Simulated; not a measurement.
C2H4AlFSi, SMILES `[F][Al]1[CH]=[C]1[SiH3]`. The species carries charge 0 and has multiplicity 1.

```csv
atom,x (Å),y (Å),z (Å)
F1,-2.839,1.789,-1.648
Al2,-1.442,1.039,-1.241
C3,0.245,0.359,-1.450
C4,-0.225,0.152,-0.164
Si5,0.596,-0.676,1.278
H6,1.220,0.048,-1.828
H7,-0.228,-1.827,1.735
H8,0.718,0.283,2.408
H9,1.954,-1.167,0.910
```

(1) List the harmonic frequencies (cm⁻¹, unscaled) at PBE0-D4/def2-TZVP. (Estimate.)

(2) Is this a minimum?

(3) Give the ideal-gas thermochemistry at 298.15 K and 1 bar (rigid rotor, harmonic oscillator; point group Cs, symmetry number 1).

(4) And at 400, 500, 600, 800 and 1000 K?

Answers

(1) The program gave: 98, 122, 164, 234, 261, 392, 638, 650, 657, 884, 886, 921, 939, 941, 1003, 1133, 1435, 2200, 2220, 2220, 3116.

(2) Yes, all 21 modes are real.

(3) Zero-point energy 126.3 kJ/mol; H(298) − E = 146.9 kJ/mol; entropy 345.6 J/(mol·K), of which translation 166.6, rotation 114.2, vibration 64.9; G(298) − E = 43.9 kJ/mol. Modes under 100 cm⁻¹ are hindered rotations or soft bends, so the harmonic entropy is rough.

(4) 
```json
{"T (K)": "400", "H − E (kJ/mol)": "158.4", "S (J/mol/K)": "378.7", "G − E (kJ/mol)": "6.9"}
{"T (K)": "500", "H − E (kJ/mol)": "171.4", "S (J/mol/K)": "407.6", "G − E (kJ/mol)": "-32.4"}
{"T (K)": "600", "H − E (kJ/mol)": "185.6", "S (J/mol/K)": "433.5", "G − E (kJ/mol)": "-74.5"}
{"T (K)": "800", "H − E (kJ/mol)": "216.9", "S (J/mol/K)": "478.3", "G − E (kJ/mol)": "-165.8"}
{"T (K)": "1000", "H − E (kJ/mol)": "250.8", "S (J/mol/K)": "516.2", "G − E (kJ/mol)": "-265.3"}
```

Wall times of runs on this molecule (9 atoms): PBE0-D4/def2-TZVP relaxation, 63 s; PBE0-D4/def2-TZVP vibrational analysis, 3.5 min. They ran on 2 threads of Arm Neoverse V1. The hosts were shared, and the program was a development build.
